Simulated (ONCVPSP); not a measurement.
# Cutoff test, protactinium, ONCV

ONCVPSP 4.0.1 input, shortened (lines: element, Z, core and valence counts, functional; n l f; lmax; l rc ep ncon nbas qcut; lloc lpopt rc5 dvloc0; l nproj debl; icmod fcfact rcfact), PBEsol, scalar-relativistic:

```
  Pa 91.00   13    5  -116133      upf
    1    0    2.00
    2    0    2.00
    2    1    6.00
    3    0    2.00
    3    1    6.00
    3    2   10.00
    4    0    2.00
    4    1    6.00
    4    2   10.00
    4    3   14.00
    5    0    2.00
    5    1    6.00
    5    2   10.00
    5    3    2.00
    6    0    2.00
    6    1    6.00
    6    2    1.00
    7    0    1.75
    3
    0    2.80    0.00    3    7    3.30
    1    2.70    0.00    4    8    4.90
    2    3.85    0.00    4    9    3.40
    3    1.55    0.00    5    9   11.00
    4    5    1.40    0.00
    0    3    2.40
    1    2    2.30
    2    2    1.90
    3    2    3.00
    0    0.00    0.00
```

Question: For each optimised wave give the share of its norm inside rc, the residual kinetic energy above qcut (Ha) and the cutoffs (Ha) for errors of 10, 1, 0.1 and 0.01 mHa per electron.

Answer:

```
         wave  norm inside rc  residual KE  10 mHa  1 mHa  0.1 mHa  0.01 mHa
           6s           0.987      1.1e-05     2.3    3.2      3.9       6.2
           7s           0.159      1.4e-04     1.9    2.8      6.0      23.5
s projector 3           0.161      1.8e-02     5.8   12.5     30.2      40.7
           6p           0.903      1.6e-06     3.4    6.5      9.1      10.9
p projector 2           0.234      8.1e-05     4.3    8.8     11.8      32.1
           6d           0.735      4.9e-06     3.0    4.0      4.9       5.7
d projector 2           0.247      6.3e-04     4.1    5.5     12.1      25.0
           5f           0.576      4.0e-06    37.8   46.2     52.8      58.2
f projector 2           0.093      2.2e-05    39.1   48.5     55.9      73.4
```

The occupied waves need 46 Ha and 53 Ha for 1 and 0.1 mHa. Note: no bound ghost flagged; GHOST(+) flagged for s at 3.9 eV, p at 47.8 eV, d at 153.6 eV.

The ONCVPSP run behind this took 8 s of wall time on one thread (processor not recorded). Command: `oncvpsp.x < Pa.dat > Pa.out`.
